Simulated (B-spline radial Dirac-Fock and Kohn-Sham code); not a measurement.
## Form factor and incoherent scattering function of Au⁵⁺

System: gold as Au⁵⁺, [Xe] 4f14 5d6, inside a Watson sphere of charge -5 and radius 3 Å (a model of the Madelung potential; inside it an electron's potential energy is raised by 24.0 eV).

The run's input, task.json:

```json
{"items": [{
  "Z": 79,
  "q": 5,
  "cfg": [[1, 0, 2], [2, 0, 2], [2, 1, 6], [3, 0, 2], [3, 1, 6], [3, 2, 10], [4, 0, 2], [4, 1, 6], [4, 2, 10], [4, 3, 14], [5, 0, 2], [5, 1, 6], [5, 2, 6]],
  "A": 197,
  "rrms": 5.4371,
  "watson": [-5, 3.0],
  "do": ["scatter"],
  "s": [0.0, 0.04, 0.05, 0.07, 0.09, 0.11, 0.14, 0.17, 0.22, 0.28, 0.35, 0.44, 0.56, 0.71, 0.9, 1.14, 1.44, 1.82, 2.3, 2.91, 3.69, 4.67, 5.9],
  "pz": [0, 0.1, 0.2, 0.3, 0.4, 0.5, 0.6, 0.8, 1.0, 1.2, 1.4, 1.6, 1.8, 2.0, 2.5, 3.0, 4.0, 5.0, 7.0, 10.0, 15.0, 20.0, 30.0, 40.0, 60.0, 100.0],
  "hv_scatter": [2000, 5000, 10000, 30000, 50000, 100000, 500000, 1000000]
}]}
```

Launch: `python xray_run.py task.json out`

These are calculated numbers from a B-spline atomic structure program; the model is Dirac-Fock densities. f₀ is the Fourier transform of the spherical electron density, S the Waller-Hartree incoherent function, and s = sin θ/λ.

| s (Å⁻¹) | f₀ | S |
| --- | --- | --- |
| 0 | 74.000 | 0.000 |
| 0.04 | 73.644 | 0.347 |
| 0.05 | 73.446 | 0.538 |
| 0.07 | 72.925 | 1.030 |
| 0.09 | 72.246 | 1.654 |
| 0.11 | 71.423 | 2.385 |
| 0.14 | 69.950 | 3.628 |
| 0.17 | 68.241 | 4.979 |
| 0.22 | 65.030 | 7.306 |
| 0.28 | 60.888 | 10.045 |
| 0.35 | 56.088 | 13.094 |
| 0.44 | 50.441 | 16.828 |
| 0.56 | 44.103 | 21.455 |
| 0.71 | 37.762 | 26.405 |
| 0.9 | 31.349 | 31.383 |
| 1.14 | 25.062 | 36.505 |
| 1.44 | 19.722 | 41.944 |
| 1.82 | 15.936 | 47.736 |
| 2.3 | 13.157 | 53.324 |
| 2.91 | 10.222 | 58.021 |
| 3.69 | 7.280 | 61.878 |
| 4.67 | 5.365 | 65.106 |
| 5.9 | 4.312 | 67.767 |

f₀ starts at the number of electrons, 74, and has fallen to half at s ≈ 0.73 Å⁻¹. The sum of ⟨r²⟩ over the electrons is 30.39 bohr².
